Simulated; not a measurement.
Saddle point of C2H6Cl2OSn, closed shell (C₂H₆Cl₂OSn ([CH3][O][Sn]([CH3])([Cl])[Cl]) → CH₂Cl₂Sn ([CH2][Sn]([Cl])[Cl]) + CH₄O ([CH3][OH]) (still joined by a long Sn–O bond); bonds formed: O2–H5; bonds broken: C4–H5; bonds weakened to dative contacts: Sn1–O2), PBE0-D4/def2-TZVP structure:

```
12
angstrom
Sn -0.8888 1.1962 0.2318
O 0.8300 -0.0592 -0.1907
C 1.4620 -1.0456 0.6092
C -1.3916 0.1061 -1.4629
H 0.0998 -0.3777 -0.9540
Cl -1.2967 0.5049 2.4140
Cl 0.1365 3.2578 0.4617
H 1.9840 -0.5491 1.4271
H 2.1877 -1.5877 0.0008
H 0.7359 -1.7479 1.0274
H -1.5618 0.7725 -2.3118
H -2.2969 -0.4704 -1.2528
```

Energies are electronic, without zero-point energy. Barriers and step energies count from the start structure reached by relaxing down the imaginary mode; all methods use the PBE0-D4 structures, on which another method's saddle can fall below an end. Computed with an electronic-structure code (basis: def2-TZVPP, with def2-QZVPP for the basis limit); correlated methods freeze the cores. Filled d shells of the heavier atoms are correlated. Core potentials replace the inner electrons of the atoms past krypton. The def2 sets are not built for correlating such inner shells, so the correlated values are less sure here. B3LYP uses VWN-RPA correlation. Extrapolation: Hartree–Fock as exp(−7.88 √X), correlation as X^−2.97.

```tsv
method	barrier (eV)	step energy (eV)
SPW92	?	2.074
PBE-D4	2.149	2.107
BLYP-D4	2.191	2.062
r2SCAN-D4	2.329	2.254
B97M-V	?	2.270
PBE0-D4	2.376	2.285
B3LYP-D4	2.371	2.214
r2SCAN0-D4	2.470	2.354
BHLYP-D4	2.635	2.411
CAM-B3LYP-D4	2.513	2.379
wB97X-V	2.607	2.483
wB97M-V	2.496	2.343
B2PLYP	2.432	2.280
PBE-QIDH	2.522	2.405
RPA on PBE	?	2.237
HF	3.059	2.677
MP2	2.436	2.310
CCSD	2.597	2.386
CCSD(T)	2.475	2.298
```

Question: Fill in the withheld barriers. (Judge from chemistry; the value comes from the calculation.)

Answer: By the calculation: RPA on PBE 2.410; B97M-V 2.452; SPW92 1.994 eV. Each is the energy of the saddle less that of the start structure, by the same method.

For comparison, the barrier by CCSD(T) at an estimated basis limit (MP2 extrapolated from triple and quadruple zeta, plus CCSD(T) − MP2 in triple zeta) is 2.469 eV.

No T1 diagnostic of these runs exceeds 0.014. The restricted Hartree–Fock reference is unstable towards an unrestricted one at one or more of these structures. The start structure is not quite a true minimum (one mode of 32i cm⁻¹).

Labels in which every atom is bracketed show which atoms are joined, not bond orders.

For scale, one of the runs: CCSD(T)/def2-TZVPP, 311 basis functions, launched by `dft run in.yaml --threads 2 --pin off --events-out ev --progress --plain --max-ram 32768MiB --backend cuda --devices 0, --max-vram 18GiB`. Time: 25 s of wall clock on 2 CPU threads of an AMD EPYC 7R13 and a share of one NVIDIA H100; the host was shared. Peak host memory: 0.93 GiB.
